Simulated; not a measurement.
Minus the highest occupied eigenvalue as an estimate of the ionisation energy, Eu40+ to Eu59+. The LB94 potential has the -1/r tail that LDA and GGA lack but no energy functional. Calculated with a radial shooting solver on a logarithmic mesh with Libxc functionals: Dirac Kohn-Sham, LB94 model potential, spin-unpolarised, spherical densities, finite nucleus; open shells fill j = l - 1/2 first; Fermi nuclear charge, rms radius 5.1115 fm.

| species | configuration | HOMO | -e(HOMO) (eV) | <r> (bohr) | IE, NIST (eV) | kind |
|---|---|---|---|---|---|---|
| Eu40+ | [Ar] 3d5 | 3d5/2 | 3006.5 | 0.210 | 3022 | theory |
| Eu41+ | [Ar] 3d4 | 3d3/2 | 3152.2 | 0.205 | 3168 | theory |
| Eu42+ | [Ar] 3d3 | 3d3/2 | 3265.2 | 0.203 | 3279 | theory |
| Eu43+ | [Ar] 3d2 | 3d3/2 | 3379.7 | 0.201 | 3398 | theory |
| Eu44+ | [Ar] 3d1 | 3d3/2 | 3495.7 | 0.199 | 3510 | theory |
| Eu45+ | [Ar] | 3p3/2 | 3818.0 | 0.229 | 3823 | theory |
| Eu46+ | [Ne] 3s2 3p5 | 3p3/2 | 3920.7 | 0.227 | 3921 | theory |
| Eu47+ | [Ne] 3s2 3p4 | 3p3/2 | 4024.2 | 0.226 | 4031 | theory |
| Eu48+ | [Ne] 3s2 3p3 | 3p3/2 | 4128.5 | 0.224 | 4131 | theory |
| Eu49+ | [Ne] 3s2 3p2 | 3p1/2 | 4408.2 | 0.213 | 4400 | theory |
| Eu50+ | [Ne] 3s2 3p1 | 3p1/2 | 4518.7 | 0.212 | 4513 | theory |
| Eu51+ | [Ne] 3s2 | 3s1/2 | 4749.4 | 0.224 | 4729 | theory |
| Eu52+ | [Ne] 3s1 | 3s1/2 | 4854.8 | 0.222 | 4838 | theory |
| Eu53+ | [Ne] | 2p3/2 | 10848.5 | 0.0839 | 10880 | theory |
| Eu54+ | [He] 2s2 2p5 | 2p3/2 | 11129.3 | 0.0833 | 11153 | theory |
| Eu55+ | [He] 2s2 2p4 | 2p3/2 | 11412.4 | 0.0827 | 11457 | theory |
| Eu56+ | [He] 2s2 2p3 | 2p3/2 | 11697.5 | 0.0821 | 11739 | theory |
| Eu57+ | [He] 2s2 2p2 | 2p1/2 | 12708.2 | 0.0753 | 12718 | theory |
| Eu58+ | [He] 2s2 2p1 | 2p1/2 | 13019.0 | 0.0747 | 13050 | theory |
| Eu59+ | [He] 2s2 | 2s1/2 | 13477.0 | 0.0899 | 13462 | theory |

Reference values: NIST Atomic Spectra Database (exp. = measured, semi-emp. = semi-empirical, theory = theoretical value adopted there). Spin polarisation and multiplet splitting are left out.

Beside tabulated values, note that spin-unpolarised runs miss the spin-polarisation part of the exchange energy of open shells.

Run times: 20 timed runs behind this needed 0.03 to 0.08 s of wall time each (median 0.05 s), on one thread (processor not recorded).
